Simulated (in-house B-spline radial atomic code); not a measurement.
Radial electron density of At54+, [Ar] 3d10 4s2 4p1. Computed with an all-electron radial atomic-structure program (B-spline basis): scalar-relativistic (X2C) revTPSS, spin-polarised, spherical fractional occupations, Fermi nucleus of rms radius 5.53912 fm.

One-electron X2C: radii and densities carry no picture-change correction, so inner-shell <1/r> comes out high (for 1s by about 2 % at Z = 33, 5 % at 54, 10 % at 75, 30 % at 118) and <r> low.

Columns: r (bohr), 4πr²n(r) (electrons per bohr), bar.

```
0.000235     4.03 #
0.000282    5.131 #
0.000338    6.496 ##
0.000405    8.191 ##
0.000485    10.29 ###
0.000581    12.88 ####
0.000697     16.1 ####
0.000835       20 ######
   0.001    24.73 #######
  0.0012    30.49 ########
 0.00144    37.34 ##########
 0.00172    45.15 ############
 0.00206    54.26 ###############
 0.00247    64.57 ##################
 0.00296    75.79 #####################
 0.00355    87.62 ########################
 0.00425    99.27 ###########################
  0.0051    110.1 ##############################
 0.00611    118.9 #################################
 0.00732    124.6 ##################################
 0.00877    126.2 ###################################
  0.0105    123.5 ##################################
  0.0126    117.2 ################################
  0.0151    109.5 ##############################
  0.0181      104 #############################
  0.0217    104.8 #############################
   0.026    114.2 ################################
  0.0311    130.9 ####################################
  0.0373    149.1 #########################################
  0.0447    159.2 ############################################
  0.0536    154.4 ###########################################
  0.0642      137 ######################################
  0.0769    119.8 #################################
  0.0922    116.8 ################################
    0.11    128.5 ####################################
   0.132      138 ######################################
   0.159      124 ##################################
    0.19    88.44 ########################
   0.228     50.9 ##############
   0.273     28.7 ########
   0.327    18.27 #####
   0.392    10.57 ###
    0.47    4.183 #
   0.563   0.9854 
   0.674   0.1257 
   0.808 0.007608 
   0.968 0.0001994 
    1.16 1.815e-06
```

On this grid the curve has 3 maxima, near 0.00877, 0.0447, 0.132 bohr.

The 4s down radial function P(r) = rR(r), positive near the nucleus:

| r (bohr) | P |
| --- | --- |
| 0.000235 | 0.1494 |
| 0.000338 | 0.1895 |
| 0.000485 | 0.2381 |
| 0.000697 | 0.2972 |
| 0.001 | 0.367 |
| 0.00144 | 0.4482 |
| 0.00206 | 0.5348 |
| 0.00296 | 0.6207 |
| 0.00425 | 0.6868 |
| 0.00611 | 0.7023 |
| 0.00877 | 0.6211 |
| 0.0126 | 0.3891 |
| 0.0181 | -0.023 |
| 0.026 | -0.5482 |
| 0.0373 | -0.9298 |
| 0.0536 | -0.745 |
| 0.0769 | 0.2159 |
| 0.11 | 1.249 |
| 0.159 | 0.8588 |
| 0.228 | -1.089 |
| 0.327 | -2.133 |
| 0.47 | -1.132 |
| 0.674 | -0.1858 |
| 0.968 | -0.006624 |

Run time: the run behind this needed 0.35 s of wall time on one thread (processor not recorded).
